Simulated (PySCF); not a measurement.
trans-Sn(SMe2)2F4, C₄H₁₂F₄S₂Sn.
Cartesian coordinates in Å at the PBE0-D3(BJ)/def2-SVP level; atoms count from 1:
```xyz
23
C4H12F4S2Sn angstrom
Sn    -0.007   -0.002    0.000
S     -0.135   -0.017    2.604
C     -1.334   -1.363    2.739
C     -1.192    1.441    2.761
H     -2.165   -1.162    2.050
H     -1.667   -1.453    3.781
H     -0.812   -2.271    2.412
H     -2.039    1.335    2.070
H     -1.513    1.549    3.805
H     -0.581    2.296    2.446
S      0.123    0.022   -2.605
C      1.173   -1.440   -2.768
C      1.329    1.362   -2.735
H      2.020   -1.341   -2.076
H      1.497   -1.543   -3.812
H      0.558   -2.294   -2.459
H      2.159    1.154   -2.047
H      1.662    1.454   -3.778
H      0.812    2.271   -2.404
F      1.959   -0.123   -0.056
F     -1.973    0.119    0.063
F      0.113    1.960    0.017
F     -0.129   -1.963   -0.029
```

Method used: PBE0-D3(BJ)/def2-SVP geometry optimisation, gas phase, def2 core potentials past Kr in PySCF.

Task: Which atoms are bound to Sn1, and at what distances?

Result: 6 atoms: F23 1.965 Å, F22 1.966 Å, F20 1.971 Å, F21 1.971 Å, S2 2.607 Å, S11 2.608 Å. The nearest atom not counted as bound is H8, at 3.19 Å (others tie with it).

Task: List the angles at Sn1.

Result: 
```
      angle  degrees  distance of the outer atoms (Å)
 S2–Sn1–S11    179.8                             5.22
F20–Sn1–F21    179.8                             3.94
F22–Sn1–F23    179.7                             3.93
S11–Sn1–F21     94.7                             3.39
 S2–Sn1–F20     94.4                             3.39
 S2–Sn1–F23     90.3                             3.27
F20–Sn1–F22     90.1                             2.78
F20–Sn1–F23     90.0                             2.78
 S2–Sn1–F22     90.0                             3.26
F21–Sn1–F22     90.0                             2.78
F21–Sn1–F23     90.0                             2.78
S11–Sn1–F23     89.9                             3.26
S11–Sn1–F22     89.8                             3.26
S11–Sn1–F20     85.6                             3.15
 S2–Sn1–F21     85.4                             3.14
```

Task: What is the shape at Sn1?

Result: Octahedral: the three widest angles are 179.8°, 179.8° and 179.7°, the others run from 85.4° to 94.7°.

Task: What are the other bond lengths?

Result: S2–C3 and 3 like bonds 1.808 Å. (A selection.)

Task: Give some angles away from the centre.

Result: Sn1–S2–C3 96.4°, C3–S2–C4 101.9°.

Task: What are the rotational constants (commonest isotopes, rigid rotor)?

Result: A = 1118, B = 439.3, C = 403.1 MHz: an asymmetric top.

Point group: C2h (tolerance 0.08 Å). Charge 0, singlet. PBE0-D3(BJ)/def2-SVP frequencies: not computed here.

The PBE0-D3(BJ)/def2-SVP geometry optimisation behind this (23 atoms in its input) took 4.7 min of wall time on 2 threads of Intel Xeon 6975P-C, with a peak memory of 1.7 GiB. The host was shared with other jobs, which can slow a run.
